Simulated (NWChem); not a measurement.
Species: C₂H₆Al₂Cl₄O₂; SMILES of its parts C[O][Al]([Cl])[Cl].[Al]([Cl])([Cl])[O]C

```xyz
16

Al     0.0000     0.0000     1.3931
Al     0.0000     0.0000    -1.3930
O      1.1413     0.3679     0.0001
C      2.3495     1.1219    -0.0002
H      2.3817     1.7604     0.8942
H      3.2131     0.4417    -0.0037
H      2.3783     1.7654    -0.8911
Cl    -0.3938     1.7549     2.4811
Cl     0.3938    -1.7549     2.4811
O     -1.1413    -0.3679     0.0001
C     -2.3495    -1.1219    -0.0002
H     -2.3783    -1.7654    -0.8911
H     -2.3817    -1.7604     0.8942
H     -3.2131    -0.4417    -0.0037
Cl    -0.3921     1.7553    -2.4811
Cl     0.3921    -1.7553    -2.4811
```
Atoms are numbered in this order, from 1.

Computed with NWChem. Pople sets run with spherical d functions. Geometry: optimised at PBE0/def2-SVP. No frequency run checked for a minimum.

Task: Taking TPSS/6-311++G** as the yardstick, which of these has the fewest basis functions while keeping “highest occupied level (eV)” within 0.2 eV of it: TPSS/3-21G; TPSS/6-31G*; TPSS/6-311G**; TPSS/6-31+G*; TPSS/STO-3G?

Result: TPSS/3-21G.
```csv
level,basis functions,highest occupied level (eV),relative time (rough)
TPSS/STO-3G,80,-5.23,1
TPSS/3-21G,126,-7.90,1
TPSS/6-31G*,176,-7.63,2
TPSS/6-31+G*,216,-7.72,4
TPSS/6-311G**,264,-7.78,4
TPSS/6-311++G**,310,-7.74,10
```

The yardstick is one finite set, not the basis-set limit.
